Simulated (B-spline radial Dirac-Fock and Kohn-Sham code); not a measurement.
# Photoemission from Hs at 4000 eV, detector at θ = 90°, φ = 0°

System: atomic hassium, configuration 1s2 2s2 2p6 3s2 3p6 3d10 4s2 4p6 4d10 4f14 5s2 5p6 5d10 5f14 6s2 6p6 6d6 7s2 (predicted ground configuration). Method: Dirac-Hartree-Slater photoionisation with a Latter tail; cross sections with all multipoles, angular parameters from the dipole term and its interference with E2. Computed with a radial B-spline solver. Thresholds are orbital energies of the model. For linearly polarised light dσ/dΩ = σ/(4π) [1 + β P₂(cos θ) + (δ + γ cos²θ) sin θ cos φ], with θ from the polarisation vector and φ the angle between the beam and the projection of the electron momentum on the plane normal to the polarisation. The dipole factor is 1 + βP₂ and the non-dipole term is the rest of the bracket. Open shells are filled statistically over j.

```csv
subshell,threshold (eV),σ (kb),β,γ,δ,dipole factor,non-dipole term,dσ/dΩ (kb/sr)
4s,2601.0,7.66,1.05,1.26,0.009,0.473,+0.009,0.294
4p1/2,2382.2,7.43,1.14,1.20,0.005,0.429,+0.005,0.257
4p3/2,1778.3,33.6,1.19,0.32,0.002,0.404,+0.002,1.09
4d3/2,1432.5,44.7,1.06,-0.07,0.016,0.469,+0.016,1.73
4d5/2,1330.7,62.3,1.31,-0.07,0.015,0.344,+0.015,1.78
4f5/2,874.4,41.1,1.08,0.37,0.123,0.458,+0.123,1.90
4f7/2,844.7,50.3,1.07,0.41,0.124,0.465,+0.124,2.36
5s,650.6,2.81,1.25,0.93,-0.002,0.377,-0.002,0.0836
5p1/2,554.2,2.84,1.53,0.67,-0.040,0.237,-0.040,0.0445
5p3/2,385.8,9.88,1.40,0.14,-0.012,0.299,-0.012,0.226
5d3/2,243.8,10.5,1.27,-0.04,0.022,0.366,+0.022,0.324
5d5/2,219.3,14.3,1.43,0.00,0.018,0.283,+0.018,0.341
5f5/2,54.02,6.30,1.15,0.47,0.115,0.427,+0.115,0.272
5f7/2,49.23,7.60,1.12,0.51,0.116,0.442,+0.116,0.337
6s,110.7,0.692,1.29,0.86,-0.004,0.353,-0.004,0.0192
6p1/2,77.63,0.625,1.58,0.56,-0.039,0.209,-0.039,0.00846
6p3/2,45.50,1.77,1.44,0.11,-0.012,0.280,-0.012,0.0378
6d3/2,9.42,0.597,1.30,-0.04,0.023,0.350,+0.023,0.0177
6d5/2,7.21,0.723,1.45,0.02,0.018,0.274,+0.018,0.0168
7s,9.76,0.0784,1.30,0.85,-0.004,0.349,-0.004,0.00215
```
